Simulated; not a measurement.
Isomers

Structures of C₂H₅BN (charge -1), closed shell, relaxed at PBE0-D4/def2-TZVPD (vibrations not checked; lower isomers may exist, and structures with a doubtful reference or unclear bonds are left out). Computed with an electronic-structure code (basis: def2-TZVPPD); correlated methods freeze the cores. B3LYP uses VWN-RPA correlation.

**Question.** Rank them by CCSD(T) energy, lowest first, and give each one's height above the lowest. Links in brackets join atoms within 1.22 times the sum of their covalent radii (1.1 for two metals). (To be estimated.)
A.
C₂H₅BN ([BH3][CH][C][NH]), total charge -1
```
9
angstrom
B 0.1430 1.4522 -0.4023
C 0.3821 -1.1100 0.1046
C 0.3894 -0.1291 -0.7422
N 0.4657 -2.0130 0.9593
H 1.1244 2.1005 -0.7819
H -0.8499 1.8436 -1.0271
H 0.5546 -0.4284 -1.7791
H -0.4431 -2.4360 1.1557
H -0.0304 1.6169 0.8036
```
B.
C₂H₅BN ([NH][C]1[BH2][CH2]1), total charge -1
```
9
angstrom
B -0.1474 0.6465 -0.8112
C -0.1400 0.0308 0.6160
C 0.4842 -0.8319 -0.4090
N -0.3376 -0.0870 1.8726
H 0.6353 1.5478 -1.0585
H -1.1974 0.6637 -1.4308
H -0.0473 -1.7537 -0.6543
H 1.5634 -0.9766 -0.3272
H -0.8133 0.7604 2.2025
```
C.
C₂H₅BN ([BH2][N][CH][CH2]), total charge -1
```
9
angstrom
B -0.0320 1.1716 -1.2996
N 0.7671 0.4642 -0.4552
C 0.5232 -0.6306 0.2733
C -0.3118 -0.7924 1.3323
H 0.3493 2.2275 -1.7894
H -1.1519 0.7840 -1.6344
H 1.1350 -1.5121 0.0202
H -0.3429 -1.7358 1.8684
H -0.9360 0.0234 1.6845
```

**Answer.** Computed: C (0.00 kcal/mol), A (17.15 kcal/mol), B (21.81 kcal/mol). Heights count from the lowest.

**Question.** Do PBE-D4, r2SCAN-D4, PBE0-D4, B3LYP-D4, wB97M-V, HF, MP2 give the same order? (A judgement: the text doesn't fix the answer.)

**Answer.** By the calculation: All do.

T1 diagnostic: at most 0.017.

For scale, one of the runs: CCSD(T)/def2-TZVPPD, 233 basis functions, launched by `dft run in.yaml --threads 2 --pin off --events-out ev --progress --plain --max-ram 4352MiB`. The run took 7.7 min on 2 CPU threads of an Arm Neoverse V1 (shared host), with 1.8 GiB of host memory at its peak.
